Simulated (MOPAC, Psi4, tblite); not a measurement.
Interaction energy of ClF ··· Br- (SMILES FCl and [Br-]) (charge -1), singlet. Monomers: optimised at B3LYP-D3(BJ) (def2-TZVP), held rigid. Orientation: lowest of the rigid-body minima from ten starts at GFN2-xTB (searched outside a hard wall at short contacts). R is the distance of the centres of mass, along which the second monomer moves. The shortest distances reach bonding range, where SAPT0 and rigid monomers are unreliable.

Methods: GFN2-xTB (tblite); AM1, restricted, heats of formation (MOPAC); PM3, restricted, heats of formation (MOPAC); SAPT0/jun-cc-pVDZ, frozen core (Psi4).

Interaction energies in kJ/mol; the last columns give the difference from SAPT0:

| R / Å | GFN2-xTB | AM1 | PM3 | SAPT0/jun-cc-pVDZ | GFN2-xTB − SAPT0/jun-cc-pVDZ | AM1 − SAPT0/jun-cc-pVDZ | PM3 − SAPT0/jun-cc-pVDZ |
|---|---|---|---|---|---|---|---|
| 3.14 | -116.36 | -128.47 | -95.03 | -64.88 | -51.47 | -63.59 | -30.14 |
| 3.37 | -101.48 | -103.50 | -80.87 | -69.06 | -32.42 | -34.44 | -11.81 |
| 3.56 | -86.12 | -81.50 | -60.45 | -65.78 | -20.34 | -15.72 | 5.33 |
| 3.87 | -64.83 | -51.08 | -41.44 | -55.97 | -8.86 | 4.89 | 14.53 |
| 4.15 | -51.92 | -34.43 | -33.91 | -46.68 | -5.23 | 12.26 | 12.77 |
| 4.66 | -40.90 | -21.18 | -26.08 | -33.42 | -7.49 | 12.24 | 7.33 |
| 5.34 | — | -14.31 | -19.21 | -22.68 | — | 8.37 | 3.47 |
| 6.32 | -41.40 | -9.32 | -13.06 | -14.48 | -26.92 | 5.16 | 1.42 |
| 7.63 | -45.51 | -5.91 | -8.58 | -9.08 | -36.43 | 3.17 | 0.51 |

GFN2-xTB is furthest from SAPT0/jun-cc-pVDZ at 3.14 (-51.47 kJ/mol, below); its mean absolute difference over the points is 23.65 kJ/mol.

AM1 is furthest from SAPT0/jun-cc-pVDZ at 3.14 (-63.59 kJ/mol, below); its mean absolute difference over the points is 17.76 kJ/mol.

PM3 is furthest from SAPT0/jun-cc-pVDZ at 3.14 (-30.14 kJ/mol, below); its mean absolute difference over the points is 9.70 kJ/mol.

Dashes: no converged value, or the column stops at the first point that the program doubted or that broke a chosen test of continuity, which isn't proof of a fault.
